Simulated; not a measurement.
Values are calculated unless marked as measured or tabulated.
All-electron atom: Bk2.375+ in [Ar] 3d(up 5, down 4.625) 4s2 4p6 4d10 4f14 5s2 5p6 5d10 5f9 6s2 6p6 (fractional occupations, a model configuration).

Code: a radial shooting solver on a logarithmic mesh with Libxc functionals. Model: scalar-relativistic Kohn-Sham, LDA (Slater exchange, Perdew-Wang correlation), spin-polarised, spherical densities, point nucleus; open shells are filled with parallel spins first (spin-orbit coupling, left out, can overturn this in heavy ions).

Energy parts (hartree):
| part | energy |
|---|---|
| total | -32003.4858 |
| kinetic | 38655.7545 |
| electron-nucleus | -81878.2945 |
| Hartree | 11721.6189 |
| exchange-correlation | -502.5648 |

Orbitals (lengths in bohr, moments of r in powers of bohr):
\begin{tabular}{lrrrr}
orbital & occ. & eigenvalue (hartree) & <r^4> & <r^2> \\ \hline
1s up & 1 & -4863.494 & 1.463e-07 & 0.0002240 \\
1s down & 1 & -4863.491 & 1.463e-07 & 0.0002240 \\
2s up & 1 & -930.2410 & 0.00001950 & 0.003324 \\
2s down & 1 & -930.1746 & 0.00001950 & 0.003324 \\
2p up & 3 & -757.0953 & 0.00001887 & 0.003069 \\
2p down & 3 & -757.0355 & 0.00001886 & 0.003069 \\
3s up & 1 & -240.0515 & 0.0006840 & 0.02128 \\
3s down & 1 & -239.9521 & 0.0006842 & 0.02129 \\
3p up & 3 & -192.6022 & 0.0008526 & 0.02335 \\
3p down & 3 & -192.5066 & 0.0008530 & 0.02336 \\
3d up & 5 & -155.1448 & 0.0006607 & 0.01950 \\
3d down & 4.625 & -155.0376 & 0.0006612 & 0.01951 \\
4s up & 1 & -63.67583 & 0.01339 & 0.09687 \\
4s down & 1 & -63.64393 & 0.01340 & 0.09690 \\
4p up & 3 & -48.18978 & 0.01914 & 0.1148 \\
4p down & 3 & -48.16124 & 0.01914 & 0.1148 \\
4d up & 5 & -33.89613 & 0.02352 & 0.1241 \\
4d down & 5 & -33.86529 & 0.02351 & 0.1241 \\
4f up & 7 & -19.16927 & 0.02449 & 0.1185 \\
4f down & 7 & -19.13047 & 0.02446 & 0.1185 \\
5s up & 1 & -15.05574 & 0.2236 & 0.4000 \\
5s down & 1 & -14.97908 & 0.2224 & 0.3990 \\
5p up & 3 & -10.12197 & 0.3761 & 0.5140 \\
5p down & 3 & -10.02903 & 0.3739 & 0.5124 \\
5d up & 5 & -5.28897 & 0.7338 & 0.6983 \\
5d down & 5 & -5.18331 & 0.7327 & 0.6970 \\
5f up & 7 & -0.90566 & 5.786 & 1.661 \\
5f down & 2 & -0.80641 & 6.863 & 1.765 \\
6s up & 1 & -2.76606 & 5.325 & 1.925 \\
6s down & 1 & -2.67406 & 5.511 & 1.954 \\
6p up & 3 & -1.60226 & 13.58 & 3.020 \\
6p down & 3 & -1.53564 & 14.47 & 3.109 \\
\end{tabular}

The highest occupied level is 5f down at -21.944 eV. The density falls to 0.001 e/bohr^3 at r = 3.51 bohr.

Time and hardware: the run behind this needed 0.41 s (wall time) on one thread (processor not recorded).
